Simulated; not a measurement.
The numbers below are computed, except where a source is named.
Ionisation ladder of einsteinium, from Es XXIII to Es XLIV. Each ion is in the ground configuration listed by NIST, and IE = E(next ion) - E(this ion). Code: a radial shooting solver on a logarithmic mesh with Libxc functionals. Model: scalar-relativistic Kohn-Sham, PBE, spin-polarised, spherical densities, finite nucleus; open shells are filled with parallel spins first (spin-orbit coupling, left out, can overturn this in heavy ions); Fermi nuclear charge, rms radius 5.85 fm (estimated from 0.836 A^(1/3) + 0.57 fm).

| species | configuration | E (hartree) | IE, Delta-SCF (eV) | -e(HOMO) (eV) | HOMO | IE, NIST (eV) | kind | error (eV) |
|---|---|---|---|---|---|---|---|---|
| Es XXIII | [Xe] 4f14 5d9 | -33630.7114 | 614.44 | 599.14 | 5d down | 606 | theory | +8.4 |
| Es XXIV | [Xe] 4f14 5d8 | -33608.1310 | 646.12 | 630.71 | 5d down | 638 | theory | +8.1 |
| Es XXV | [Xe] 4f14 5d7 | -33584.3865 | 678.03 | 662.53 | 5d down | 672 | theory | +6.0 |
| Es XXVI | [Xe] 4f14 5d6 | -33559.4694 | 710.12 | 694.56 | 5d down | 705 | theory | +5.1 |
| Es XXVII | [Xe] 4f14 5d5 | -33533.3728 | 751.58 | 735.45 | 5d up | 738 | theory | +13.6 |
| Es XXVIII | [Xe] 4f14 5d4 | -33505.7527 | 785.08 | 768.84 | 5d up | 790 | theory | -4.9 |
| Es XXIX | [Xe] 4f14 5d3 | -33476.9014 | 818.83 | 802.49 | 5d up | 824 | theory | -5.2 |
| Es XXX | [Xe] 4f14 5d2 | -33446.8098 | 852.79 | 836.37 | 5d up | 861 | theory | -8.2 |
| Es XXXI | [Xe] 4f14 5d1 | -33415.4705 | 886.90 | 870.43 | 5d up | 895 | theory | -8.1 |
| Es XXXII | [Xe] 4f14 | -33382.8777 | 1085.3 | 1067.8 | 5p | 1060 | theory | +25.3 |
| Es XXXIII | [Kr] 4d10 4f14 5s2 5p5 | -33342.9950 | 1122.1 | 1104.7 | 5p down | 1100 | theory | +22.1 |
| Es XXXIV | [Kr] 4d10 4f14 5s2 5p4 | -33301.7586 | 1158.9 | 1141.5 | 5p down | 1140 | theory | +18.9 |
| Es XXXV | [Kr] 4d10 4f14 5s2 5p3 | -33259.1693 | 1204.8 | 1186.9 | 5p up | 1180 | theory | +24.8 |
| Es XXXVI | [Kr] 4d10 4f14 5s2 5p2 | -33214.8936 | 1242.6 | 1224.7 | 5p up | 1310 | theory | -67.4 |
| Es XXXVII | [Kr] 4d10 4f14 5s2 5p1 | -33169.2289 | 1280.4 | 1262.5 | 5p up | 1360 | theory | -79.6 |
| Es XXXVIII | [Kr] 4d10 4f14 5s2 | -33122.1769 | 1495.8 | 1476.2 | 5s | 1480 | theory | +15.8 |
| Es XXXIX | [Kr] 4d10 4f14 5s1 | -33067.2070 | 1540.7 | 1520.9 | 5s up | 1530 | theory | +10.7 |
| Es XL | [Kr] 4d10 4f14 | -33010.5883 | 1833.8 | 1798.4 | 4f | 1690 | theory | +143.8 |
| Es XLI | [Kr] 4d10 4f13 | -32943.1980 | 1906.7 | 1870.8 | 4f down | 1780 | theory | +126.7 |
| Es XLII | [Kr] 4d10 4f12 | -32873.1296 | 1980.5 | 1944.2 | 4f down | 1870 | theory | +110.5 |
| Es XLIII | [Kr] 4d10 4f11 | -32800.3479 | 2055.3 | 2018.5 | 4f down | 1950 | theory | +105.3 |
| Es XLIV | [Kr] 4d10 4f10 | -32724.8184 | 2130.9 | 2093.8 | 4f down | 2040 | theory | +90.9 |

Reference values: NIST Atomic Spectra Database (exp. = measured, semi-emp. = semi-empirical, theory = theoretical value adopted there). The ionisation energy per charge of the ion left behind rises most, in proportion, at Es XXXII ([Xe] 4f14), from 28.610 to 33.914 eV. Open shells are spherical and high-spin; term and fine-structure splittings are not resolved. Spin-orbit splitting is averaged out at the scalar-relativistic level.

Time and hardware: 23 timed runs behind this took 0.22 to 0.29 s of wall time each (median 0.26 s), on one thread (processor not recorded).
